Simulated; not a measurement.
Values are calculated unless marked as measured or tabulated.
Rf2+, configuration [Rn] 5f14 7s1 7f1 (not the ground configuration).

Level of theory: scalar-relativistic Kohn-Sham, PBE, spin-polarised, spherical densities, finite nucleus; open shells are filled with parallel spins first (spin-orbit coupling, left out, can overturn this in heavy ions); Fermi nuclear charge, rms radius 5.95 fm (estimated from 0.836 A^(1/3) + 0.57 fm) (a radial shooting solver on a logarithmic mesh with Libxc functionals).

Energy parts (eV):
total: -1046536.58
kinetic: 1308900.50
electron-nucleus: -2718631.14
Hartree: 379299.33
exchange-correlation: -16105.28

Orbitals (lengths in bohr, moments of r in powers of bohr; <r^-3> diverges for s and p1/2; r(max) is where P^2 peaks):
orbital  occ.  eigenvalue (eV)    r(max)  <r^-3>       <r^4>   <1/r>
1s up       1        -157670.3  0.006353       -   9.865e-08   156.3
1s down     1        -157670.2  0.006353       -   9.865e-08   156.3
2s up       1        -31004.09   0.03947       -  0.00001262   36.93
2s down     1        -31004.08   0.03947       -  0.00001262   36.93
2p up       3        -24437.00   0.03521   81660  0.00001338   28.35
2p down     3        -24436.99   0.03521   81660  0.00001338   28.35
3s up       1        -8142.973    0.1129       -   0.0004447   13.40
3s down     1        -8142.966    0.1129       -   0.0004447   13.40
3p up       3        -6368.187    0.1190   20810   0.0005948   11.05
3p down     3        -6368.181    0.1190   20810   0.0005948   11.05
3d up       5        -5114.237   0.09804    2028   0.0004697   10.07
3d down     5        -5114.230   0.09804    2028   0.0004697   10.07
4s up       1        -2237.028    0.2503       -    0.008482   5.874
4s down     1        -2237.017    0.2503       -    0.008481   5.874
4p up       3        -1660.528    0.2739    5831     0.01274   4.963
4p down     3        -1660.515    0.2739    5831     0.01274   4.963
4d up       5        -1182.539    0.2764   529.8     0.01556   4.467
4d down     5        -1182.525    0.2764   529.8     0.01556   4.467
4f up       7        -711.8566    0.2350   123.3     0.01512   4.123
4f down     7        -711.8438    0.2350   123.3     0.01512   4.123
5s up       1        -548.4670    0.5051       -      0.1325   2.743
5s down     1        -548.4513    0.5051       -      0.1325   2.743
5p up       3        -361.3396    0.5695    1556      0.2311   2.302
5p down     3        -361.3225    0.5695    1556      0.2310   2.302
5d up       5        -194.3970    0.6318   120.3      0.4315   1.942
5d down     5        -194.3699    0.6318   120.3      0.4314   1.942
6s up       1        -102.0725     1.046       -       2.991   1.174
6s down     1        -101.9765     1.046       -       2.971   1.175
6p up       3         -57.9032     1.277   246.8       7.959  0.9002
6p down     3         -57.6409     1.276   249.3       7.772  0.9043
5f up       7         -42.3682    0.7415   16.43       2.127   1.412
5f down     7         -42.2899    0.7412   16.47       2.079   1.414
7s up       1         -25.0765     2.479       -       94.81  0.4644
7s down     0         -23.9376     2.467       -       90.44  0.4697
7f up       1          -4.7036     9.783  0.1400       13150  0.1412

The highest occupied level is 7f up at -4.704 eV. The configuration is held as typed, so some empty levels lie below it. Summed over all electrons, <r^2> = 149.4 bohr^2, which gives a Langevin (diamagnetic) susceptibility term of -118 x 10^-6 cm^3/mol. The electron density at the nucleus is 1.951e+07 e/bohr^3 (large components only). The density falls to 0.001 e/bohr^3 at r = 3.97 bohr.

The run behind this took 0.61 s of wall time on one thread (processor not recorded).
